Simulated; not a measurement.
Series ZnX2: vertical IE (eV) at several levels, gas phase, relaxed structures. Core potentials for I in the def2 sets, no spin–orbit coupling. A dash marks a value that wasn't run or was left out as unsound. The structures are stationary points that may keep the symmetry of their start. Remarks come from the PBE and PBE0 runs and from stability tests at other levels; not every state was tested. HOMO above LUMO (over both spins in singlets and doublets, within one spin in higher multiplets; at PBE or PBE0), or a gap under 0.15 eV within one spin, warns that the state may not be the lowest or that an electron is smeared out.

```tsv
species	state	geometry	PBE-D4/def2-TZVP	PBE0-D4/def2-TZVP	remarks
ZnCl2	singlet to doublet	PBE-D4/def2-TZVP	10.90	11.35	gap within one spin near zero at PBE or PBE0 (+1 doublet)
ZnI2	singlet to doublet	r2SCAN-D4/def2-TZVP	9.30	9.67	gap within one spin near zero at PBE or PBE0 (+1 doublet)
ZnBr2	singlet to doublet	PBE0-D4/def2-TZVP	10.20	10.61	gap within one spin near zero at PBE or PBE0 (+1 doublet)
ZnH2	singlet to doublet	r2SCAN-D4/def2-TZVP	10.56	10.64	–
ZnF2	singlet to doublet	PBE-D4/def2-TZVP	12.68	13.22	–
Zn(CN)2 (ZnC2N2)	singlet to doublet	PBE0-D4/def2-SVP	11.75	12.28	–
Zn(OH)2 (ZnO2H2)	singlet to doublet	r2SCAN-D4/def2-TZVP	–	10.79	gap within one spin near zero at PBE or PBE0 (+1 doublet), HOMO above LUMO (+1 doublet)
Zn(CCH)2 (C4H2Zn)	singlet to doublet	r2SCAN-D4/def2-SVP	9.60	9.89	–
Zn(SiH3)2 (ZnSi2H6)	singlet to doublet	PBE-D4/def2-SVP	8.60	8.74	–
ZnMe2 (C2H6Zn)	singlet to doublet	r2SCAN-D4/def2-TZVP	9.17	9.25	–
```

Q: Estimate the column for r2SCAN-D4/def2-TZVP.

A: ZnCl2 11.13; ZnI2 9.50; ZnBr2 10.44; ZnH2 10.64; ZnF2 12.84; Zn(CN)2 (ZnC2N2) 11.96; Zn(OH)2 (ZnO2H2) 10.50; Zn(CCH)2 (C4H2Zn) 9.63; Zn(SiH3)2 (ZnSi2H6) 8.69; ZnMe2 (C2H6Zn) 9.15.

Over the 9 species that have every level, the mean is 10.31 at PBE-D4/def2-TZVP, 10.44 at r2SCAN-D4/def2-TZVP, 10.63 at PBE0-D4/def2-TZVP.

Run times: 97 timed runs behind this (inputs of 3 to 9 atoms) took 0.3 to 46 s of wall time each (median 5 s), on 4 threads of various Arm Neoverse and Intel Xeon processors. Of these: PBE-D4/def2-TZVP relaxation (2 runs, 3 atoms), 1.6 to 3.6 s each; PBE-D4/def2-SVP relaxation (9 atoms), 3.5 s; PBE0-D4/def2-SVP relaxation (5 atoms), 5.5 s; PBE0-D4/def2-TZVP relaxation (3 atoms), 6.5 s; r2SCAN-D4/def2-SVP relaxation (7 atoms), 7 s; PBE0-D4/def2-TZVP single point (30 runs, 3 to 9 atoms), 0.5 to 38 s each. The times give a sense of scale, and aren't a controlled comparison. The hosts were shared, and the program was a development build.
